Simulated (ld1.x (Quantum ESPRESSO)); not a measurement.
**mendelevium: excitation energies, all-electron against TM**

ld1.x (Quantum ESPRESSO) 7.5 input, shortened:

```
&input
   title='Md', zed=101., rel=1, dft='PZ', iswitch=3,
   config='[Rn] 5f13 6d0 7s1 7p0'
 /
 &inputp
   pseudotype=2, tm=.true., lloc=-1, rcloc=2.60,
   nlcc=.true., new_core_ps=.true., rcore=1.30
 /
4
6S  1  0   2.00   0.00  2.20  2.20  0.0
6P  2  1   6.00   0.00  2.65  2.65  0.0
6D  3  2   0.00   0.00  2.45  2.45  0.0
5F  4  3  13.00   0.00  1.40  1.40  0.0
 &test
   configts(1)='5f13 6s2 6p6 6d0 7s1 7p0'
 /
```

Occupied shells without a wave of their own: 7s. They enter only through the test configuration that unscreens the potential, and ld1.x also counts them in the model core charge.

Energies are relative to the spin-unpolarised reference configuration 5f13 6s2 6p6 6d0 7s1 7p0; without spin polarisation the order of configurations can differ from experiment. Spin-polarised rows fill each open shell by Hund’s rule, majority spin first.

ld1.x takes every shell without a wave as core, so the model core holds the 7s electrons as well and exchange and correlation see them twice. This cancels in the reference configuration, but the file is broken for other ones, and its errors say nothing about a proper core correction.

```tsv
valence configuration	charge	ΔE all-electron (eV)	error AE − PS (meV)
5f13 6s2 6p6 6d0 7s2 7p0	0	-7.089	+818
5f13 6s2 6p6 6d0 7s0 7p0	+2	13.052	-1801
5f12 6s2 6p6 6d0 7s0 7p0	+3	41.273	-2860
5f12 6s2 6p6 6d1 7s2 7p0	0	-0.108	+1226
5f13 6s2 6p6 6d0 7s0 7p1	+1	4.794	-1365
5f13 6s2 6p5 6d0 7s2 7p0	+1	23.637	+1436
5f13 6s2 6p6 6d0 7s0 7p2	0	0.557	-1329
5f13 6s2 6p6 6d0 7s1 7p0 (spin-polarised)	+1	-0.325	+6.4
5f13 6s2 6p6 6d0 7s2 7p0 (spin-polarised)	0	-7.219	+851
```

These tests converged, but a pseudo level misses the all-electron one widely, so the file describes the atom poorly there or has found another state: 5f13 6s2 6p6 6d0 7s0 7p0: empty 7s by 2.5 eV; 5f12 6s2 6p6 6d0 7s0 7p0: empty 7s by 3.9 eV (a node warning on the way).

The potential misses its own reference levels by up to 1.2 eV, so it is not fit for use.

The calculation behind this took 3.5 s on one thread (processor not recorded).
